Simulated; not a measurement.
**Computed against measured: atomisation enthalpy at 298 K**

6 molecules holding an element past argon; the atomisation enthalpy at 298 K in kJ/mol, computed less measured. Shapes, held fixed at every level: PBE0-D4/def2-TZVP. Flexible molecules stand in one conformer, not always the lowest. Thermal terms are harmonic and unscaled (PBE0-D4/def2-TZVP); the spin-orbit lowering of the free atoms is taken from their spectra. Programs: an electronic-structure code. Measured values: Active Thermochemical Tables, CRC Handbook of Chemistry and Physics, NIST-JANAF tables.

Levels: A = HF/def2-SVP; B = B2PLYP/def2-TZVPP; C = MP2/def2-SVP.

| molecule | from tabulated heats | A | B | C |
| --- | --- | --- | --- | --- |
| IBr (iodine monobromide) | 178 | -168 | -25 | -57 |
| BBr3 (boron tribromide) | 1110 | -303 | -20 | +10 |
| CH3I (methyl iodide) | 1463 | -413 | -22 | -93 |
| C2Br2ClF3 (SMILES FC(F)(Br)C(F)(Cl)Br) | 2673 | -1088 | -114 | -92 |
| C2H2F3I (1,1,1-trifluoro-2-iodoethane) | 2859 | -906 | -43 | -53 |
| C3H7I (2-iodopropane) | 3824 | -980 | -52 | -161 |

Task: Which level does best on this set, which worst, and which err to one side?

Result: 
```csv
level,kind,mean error,mean absolute error,worst case
HF/def2-SVP,Hartree–Fock,-643.0,643.0,C2Br2ClF3
B2PLYP/def2-TZVPP,double hybrid,-46.0,46.0,C2Br2ClF3
MP2/def2-SVP,perturbation theory,-74.3,77.7,C3H7I
```

On this set B2PLYP/def2-TZVPP has the smallest mean absolute error and HF/def2-SVP the largest. HF/def2-SVP is too low in 6 of 6; B2PLYP/def2-TZVPP is too low in 6 of 6; MP2/def2-SVP is too low in 5 of 6. The heats of C2H2F3I (1,1,1-trifluoro-2-iodoethane), C3H7I (2-iodopropane) come from older tables and can be uncertain by 10 kJ/mol or more. The molecules' own spin-orbit lowering is left out, so errors for iodides read a little too negative. Heats of the atoms come from ATcT where it has them, that of boron, 570 kJ/mol, from recent work. The levels differ in basis as well as in method. The tabulated values of BBr3, C2Br2ClF3 are in doubt (older tables, estimates, or at odds with other calculations) and kept here. Over the 4 molecules whose values aren't doubted the mean absolute errors are A 616.8; B 35.5; C 91.0. For HF/def2-SVP the error tends to grow with the atomisation enthalpy. Hartree–Fock lacks correlation and underbinds. Correlated wave functions converge slowly with the basis. For atoms past krypton def2 sets carry core potentials with scalar relativity. Relativity is left out for Br. Outer-core shells of Br, I are correlated, in sets that cover them unevenly. The set is small.

Cost: 18 timed runs behind this (inputs of 2 to 11 atoms) took 0.45 s to 2.1 min of wall time each (median 5.1 s), on 2 to 4 threads of various AMD EPYC and Arm Neoverse processors, plus one NVIDIA H100 GPU for 3 of the runs. Launch command of the longest: `dft run in.yaml --threads 4 --pin off --events-out ev --progress --plain --max-ram 10444MiB`. The hosts and some GPUs were shared, so the times are rough. The program was a development build.
